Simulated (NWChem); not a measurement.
```json
[
 {"": "A", "SMILES": "[OH2]->[Mg](<-[OH2])([Cl])[Cl]", "formula": "MgH4O2Cl2", "geometry optimised at": "PBE0/def2-SVP"},
 {"": "B", "SMILES": "[O]=[Cr]([OH])(=[S])[Cl]", "formula": "CrHSO2Cl", "geometry optimised at": "PBE-D3(BJ)/def2-SVP"},
 {"": "C", "SMILES": "[I][AlH][CH3]", "formula": "CH4AlI", "geometry optimised at": "PBE0/def2-SVP"},
 {"": "D", "SMILES": "[F][In]([I])[F]", "formula": "InIF2", "geometry optimised at": "PBE0/def2-SVP"}
]
```

Question: Rank by dipole moment, lowest first, as NWChem gives it at CAM-B3LYP/def2-SVP; def2 core potentials past Kr. Flexible species stand in one conformer each, which need not be the lowest.

Answer: B (1.65 D), C (1.93 D), D (2.22 D), A (4.63 D)
